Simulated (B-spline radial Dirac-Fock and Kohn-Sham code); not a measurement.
**Core and valence levels of Ra²⁷⁺**

System: radium as Ra²⁷⁺, configuration [Kr] 4d10 4f14 5s1; nuclear rms radius 5.7211 fm (A = 226).

Model: Dirac-Fock (average of configuration) total-energy differences with a finite nucleus, the Breit interaction including its frequency dependence, and self-energy and vacuum-polarisation corrections. Program: a radial finite-basis atomic code. Correlation energy is missing from these numbers. Energies are counted from the vacuum level. Subshells whose hole state is unreliable or did not converge are left out.

All terms are in eV, carry their sign (relaxation lowers the binding energy) and add up to the binding energy; ⟨r⟩ is the mean radius of the orbital in the initial state.

```
subshell  −ε (Koopmans)  relaxation    Gaunt  retardation  self-energy  vacuum polarisation  binding energy  ⟨r⟩ (bohr)
      1s       105397.2      -85.78  -454.17        43.36      -285.85                66.98        104681.7       0.015
      2s        20126.0      -46.39   -54.12         4.13       -45.42                10.17         19994.4       0.060
   2p1/2        19379.3      -51.42   -91.69         9.09        -3.07                 1.00         19243.2       0.049
   2p3/2        16297.3      -46.35   -59.52        13.79        -4.09                -0.31         16200.8       0.059
      3s         5602.0      -21.60   -10.84         0.84       -10.70                 2.37          5562.0       0.157
   3p1/2         5264.6      -22.60   -18.31         1.56        -1.01                 0.26          5224.5       0.148
   3p3/2         4553.4      -19.93   -11.56         2.81        -1.10                -0.09          4523.5       0.165
   3d3/2         4016.9      -23.17    -8.47         0.87         0.66                -0.10          3986.7       0.143
   3d5/2         3870.3      -22.26    -6.04         0.94         0.28                -0.09          3843.2       0.148
   4p1/2         1779.4       -5.08    -4.57         0.41        -0.25                 0.07          1770.0       0.341
   4p3/2         1592.9       -3.99    -2.76         0.73        -0.27                -0.03          1586.6       0.373
   4d3/2         1349.4       -4.23    -1.72         0.18         0.17                -0.03          1343.8       0.370
   4d5/2         1314.0       -3.90    -1.14         0.21         0.08                -0.03          1309.2       0.380
   4f5/2          995.0       -4.51    -0.33         0.00         0.14                -0.02           990.3       0.368
   4f7/2          986.1       -4.32    -0.07         0.01         0.10                -0.02           981.8       0.373
      5s          875.7       -0.43    -0.89         0.09        -0.86                 0.19           873.7       0.669
```

For the deepest level, K (1s), the Breit terms make up -0.392 % of the binding energy, QED -0.209 % and orbital relaxation -0.082 %.

Going to the tabulated ground configuration of the next ion removes an electron from O1 (5s), computed at 873.7 eV. NIST lists 900 ± 40 eV as the ionisation energy of this species (theoretical), +26.25 eV from the computed value, within the stated uncertainty.
